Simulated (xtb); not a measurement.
xtb input (GFN1-xTB):

```bash
xtb mol.xyz --gfn 1 --sp --chrg 1 --uhf 0
```
mol.xyz:
```
4

Cl    -1.08831466    -1.24132302     0.03550894
C      0.00000000    -0.00000000     0.00000000
Cl     1.61889286    -0.32232673    -0.04317288
Cl    -0.53057821     1.56364975     0.00766394
```

End of the output:

```
         :::::::::::::::::::::::::::::::::::::::::::::::::::::
         ::                     SUMMARY                     ::
         :::::::::::::::::::::::::::::::::::::::::::::::::::::
         :: total energy             -14.342625716822 Eh    ::
         :: gradient norm              0.003935016234 Eh/a0 ::
         :: HOMO-LUMO gap              2.865035276030 eV    ::
         ::.................................................::
         :: SCC energy               -14.385341441948 Eh    ::
         :: -> electrostatic           0.129634867038 Eh    ::
         :: repulsion energy           0.044457849917 Eh    ::
         :: dispersion energy         -0.001742124791 Eh    ::
         :: halogen bond corr.         0.000000000000 Eh    ::
         :: add. restraining           0.000000000000 Eh    ::
         :: total charge               1.000000000000 e     ::
         :::::::::::::::::::::::::::::::::::::::::::::::::::::

           -------------------------------------------------
          |                Property Printout                |
           -------------------------------------------------

    * Orbital Energies and Occupations

         #    Occupation            Energy/Eh            Energy/eV
      -------------------------------------------------------------
         1        2.0000           -1.1845989             -32.2346
         2        2.0000           -1.1845989             -32.2346
         3        2.0000           -1.1813694             -32.1467
         4        2.0000           -0.8808738             -23.9698
         5        2.0000           -0.7976373             -21.7048
         6        2.0000           -0.7976373             -21.7048
         7        2.0000           -0.7797954             -21.2193
         8        2.0000           -0.6915445             -18.8179
         9        2.0000           -0.6915445             -18.8179
        10        2.0000           -0.6881913             -18.7266
        11        2.0000           -0.6881913             -18.7266
        12        2.0000           -0.6743640             -18.3504 (HOMO)
        13                         -0.5690759             -15.4853 (LUMO)
        14                         -0.4576860             -12.4543
        15                         -0.4038052             -10.9881
        16                         -0.4038052             -10.9881
        17                         -0.3087768              -8.4022
        18                         -0.3087768              -8.4022
Note: The following floating-point exceptions are signalling: IEEE_DENORMAL
normal termination of xtb
        19                         -0.3086566              -8.3990
        20                         -0.3053454              -8.3089
        21                         -0.3053454              -8.3089
        22                         -0.3036381              -8.2624
        23                         -0.3015913              -8.2067
       ...                                ...                  ...
        31                          0.1216159               3.3093
      -------------------------------------------------------------
                  HL-Gap            0.1052881 Eh            2.8650 eV
             Fermi-level           -0.6217200 Eh          -16.9179 eV

  Mulliken/CM5 charges         n(s)   n(p)   n(d)
     1Cl    0.24784  0.24810   1.930  4.829 -0.007
     2C     0.25648  0.25571   1.140  2.604  0.000
     3Cl    0.24784  0.24810   1.930  4.829 -0.007
     4Cl    0.24784  0.24810   1.930  4.829 -0.007

Wiberg/Mayer (AO) data.
largest (>0.10) Wiberg bond orders for each atom

 ---------------------------------------------------------------------------
     #   Z sym  total        # sym  WBO       # sym  WBO       # sym  WBO
 ---------------------------------------------------------------------------
     1  17 Cl   1.577 --     2 C    1.309     3 Cl   0.134     4 Cl   0.134
     2   6 C    3.927 --     3 Cl   1.309     4 Cl   1.309     1 Cl   1.309
     3  17 Cl   1.577 --     2 C    1.309     4 Cl   0.134     1 Cl   0.134
     4  17 Cl   1.577 --     2 C    1.309     3 Cl   0.134     1 Cl   0.134
 ---------------------------------------------------------------------------

Topologies differ in total number of bonds
Writing topology from bond orders to xtbtopo.mol

 dipole moment from electron density (au)
     X       Y       Z
   0.0000   0.0000  -0.0000  total (Debye):    0.000

           -------------------------------------------------
          | TOTAL ENERGY              -14.342625716822 Eh   |
          | GRADIENT NORM               0.003935016234 Eh/α |
          | HOMO-LUMO GAP               2.865035276030 eV   |
           -------------------------------------------------

------------------------------------------------------------------------
------------------------------------------------------------------------
 total:
 SCF:
```
